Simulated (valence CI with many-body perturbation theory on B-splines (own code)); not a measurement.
# Ladder of approximations for Mt58+

Computed by relativistic CI+MBPT: five valence electrons over a frozen Dirac-Fock core [Kr] 4d10, radial functions for each j: 7 s, 7 p, 7 d, 7 f, 4 g, 2 h, with the one-electron correlation potential Σ1, the two-electron term Σ2, the three-electron term Σ3, Breit, model QED; selected CI, second order for the rest, scaled by the run's own slope (own B-spline code, finite nucleus).

No measured spectrum was set against this ion. As an estimate, large intervals hold to a few tenths of a per cent, small ones and those within an open d or f shell to about a per cent. Among the levels kept, up to 450 cm⁻¹ of a level comes from second order outside the variational space, and about a tenth of that is noise between levels of different J, which matters for small intervals. Only levels of the ground parity were solved; by the run's estimate the other parity begins above the list, which can be wrong where configurations are misplaced. The start configuration was taken from a lighter ion of the sequence.

Each rung adds one term. CI alone is the Dirac-Coulomb CI over the frozen core; QED comes last and gives the full result, which names the levels. Energies are above (4f5/2^5) J=5/2 on the same rung, in cm⁻¹.

Levels are named by their leading jj configuration (3d3/2^4 stands for four electrons in 3d with j = 3/2), which in mixed levels can hold well under half, so a name can repeat and another be missing. Letters in brackets count levels of one name in rising energy.

| Level | CI alone | + Σ1 | + Σ2 | + Σ3 | + Breit | Full |
| --- | --- | --- | --- | --- | --- | --- |
| (4f5/2^4 4f7/2) J=7/2 [a] | 259340 | 261106 | 265728 | 266175 | 257315 | 258374 |
| (4f5/2^4 4f7/2) J=5/2 [a] | 272900 | 274672 | 278565 | 278841 | 270952 | 272004 |
| (4f5/2^4 4f7/2) J=3/2 [a] | 280915 | 282692 | 286788 | 287120 | 279462 | 280516 |
| (4f5/2^4 4f7/2) J=1/2 | 302761 | 304584 | 308492 | 308381 | 299854 | 300927 |
| (4f5/2^4 4f7/2) J=15/2 | 318430 | 320231 | 325021 | 324701 | 304297 | 305345 |
| (4f5/2^4 4f7/2) J=9/2 [a] | 324054 | 325921 | 329439 | 329777 | 316619 | 317707 |
| (4f5/2^4 4f7/2) J=11/2 [a] | 339273 | 341133 | 344045 | 344474 | 329554 | 330630 |
| (4f5/2^4 4f7/2) J=13/2 | 349291 | 351173 | 353906 | 353897 | 335988 | 337072 |
| (4f5/2^4 4f7/2) J=7/2 [b] | 363879 | 365849 | 367583 | 368009 | 356396 | 357529 |
| (4f5/2^4 4f7/2) J=9/2 [b] | 392227 | 394213 | 394387 | 394815 | 381920 | 383046 |
| (4f5/2^4 4f7/2) J=5/2 [b] | 406280 | 408227 | 406797 | 408406 | 399714 | 400807 |
| (4f5/2^4 4f7/2) J=11/2 [b] | 425830 | 427848 | 426706 | 427985 | 413767 | 414897 |
| (4f5/2^4 4f7/2) J=3/2 [b] | 429111 | 431053 | 427625 | 430190 | 421662 | 422743 |
| (4f5/2^4 4f7/2) J=7/2 [c] | 538469 | 540624 | 535441 | 537150 | 528311 | 529476 |
| (4f5/2^3 4f7/2^2) J=9/2 [a] | 552007 | 555502 | 563861 | 564447 | 546657 | 548731 |
| (4f5/2^3 4f7/2^2) J=5/2 [a] | 563561 | 567117 | 575190 | 575391 | 559574 | 561682 |
| (4f5/2^3 4f7/2^2) J=15/2 [a] | 582316 | 585893 | 595109 | 595266 | 567786 | 569899 |
| (4f5/2^3 4f7/2^2) J=7/2 [a] | 575088 | 578561 | 585350 | 585978 | 569613 | 571662 |
| (4f5/2^3 4f7/2^2) J=3/2 [a] | 576975 | 580553 | 588912 | 589342 | 573245 | 575359 |

Problem. How does the ionisation energy move along the ladder, and which term matters most?

Solution. CI alone 3578.9, + Σ1 3582.8, + Σ2 3598.2, + Σ3 3598.2, + Breit 3595.7, + QED 3596.1 eV. The largest step is Σ2, 15.3 eV.

The calculation behind this needed 6.8 min of wall time on one thread of Intel Xeon at 2.3 GHz. The host was shared, so the time is rough.
